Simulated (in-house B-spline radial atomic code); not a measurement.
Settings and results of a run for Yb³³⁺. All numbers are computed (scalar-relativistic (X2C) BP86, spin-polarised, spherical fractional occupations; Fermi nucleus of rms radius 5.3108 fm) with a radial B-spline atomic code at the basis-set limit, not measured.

Command:
```bash
python run_scf.py task.json out
```
Settings (nuclear radius in fm, mass in u):
```
Z                70
configuration    [Kr] 4d1
hamiltonian      x2c
method           b88,p86
spin_polarised   True
nucleus          fermi
rms_radius       5.3108
atomic_mass      173.93887
speed_of_light   137.035999084
```

Output (hartree, bohr):
```
 radial grid: 58 intervals, B-splines of order 8, outer radius 3.0861 bohr

 iter        energy (Eh)    residual
    1      -13358.125449    7.10e+00
    2      -13459.331230    1.65e+00
    3      -13465.302511    6.22e-01
    4      -13466.180849    2.34e-01
    5      -13466.315736    5.97e-02
    6      -13466.325359    6.30e-04
    7      -13466.325360    9.70e-06
    8      -13466.325360    1.62e-07

 total energy                    -13466.32536
 kinetic                           15039.2817
 electron-nucleus                 -31544.2492
 Hartree                            3286.3100
 exchange-correlation               -247.6679

 orbital      occ     eigenvalue          <r>       <r^2>       <1/r>       r_max
 1s up      1.000     -2292.5754    0.0188932  0.00049775     87.6393     0.01146
 1s down    1.000     -2292.5749    0.0188932 0.000497748     87.6394     0.01146
 2s up      1.000      -428.9176    0.0825467  0.00811517     20.3813     0.07042
 2s down    1.000      -428.8794    0.0825445  0.00811481     20.3822     0.07042
 2p up      3.000      -384.7656    0.0735914  0.00662887     17.4694     0.05701
 2p down    3.000      -384.7350    0.0735881  0.00662834     17.4702     0.05701
 3s up      1.000      -133.0024     0.214228   0.0525353     7.41476      0.1987
 3s down    1.000      -132.9826     0.214196   0.0525163     7.41548      0.1987
 3p up      3.000      -119.6065     0.212956   0.0525903     6.62914      0.1952
 3p down    3.000      -119.5846     0.212916   0.0525669      6.6298      0.1952
 3d up      5.000      -103.1672     0.192936   0.0434993     6.20501      0.1589
 3d down    5.000      -103.1350     0.192919   0.0434868     6.20503      0.1589
 4s up      1.000       -58.8339     0.441463     0.21907     3.43191      0.4316
 4s down    1.000       -58.7267     0.441515    0.219136     3.43155      0.4315
 4p up      3.000       -53.8909     0.453766    0.232835     3.13676      0.4432
 4p down    3.000       -53.7849     0.453874    0.232962     3.13592      0.4431
 4d up      1.000       -47.5616      0.45534    0.236895      2.9151      0.4393

 Slater integrals (Eh)
   F0(4p up,4p up)               1.974652
   F2(4p up,4p up)               1.029565
   F0(4p up,4p down)             1.974422
   F2(4p up,4p down)             1.029392
   F0(4p up,4d up)               1.969443
   F2(4p up,4d up)               1.010425
   G1(4p up,4d up)               1.257538
   G3(4p up,4d up)               0.806287
   F0(4p down,4p down)           1.974193
   F2(4p down,4p down)           1.029219
   F0(4p down,4d up)             1.969217
   F2(4p down,4d up)             1.010269
   F0(4d up,4d up)               1.969628
   F2(4d up,4d up)               1.005292
   F4(4d up,4d up)               0.685469
```

Run time, properties included: 0.31 s on 1 thread of Intel(R) Xeon(R) Platinum 8259CL CPU @ 2.50GHz (shared host).

One-electron X2C: radii and densities carry no picture-change correction, so inner-shell <1/r> comes out high (for 1s by about 2 % at Z = 33, 5 % at 54, 10 % at 75, 30 % at 118) and <r> low.
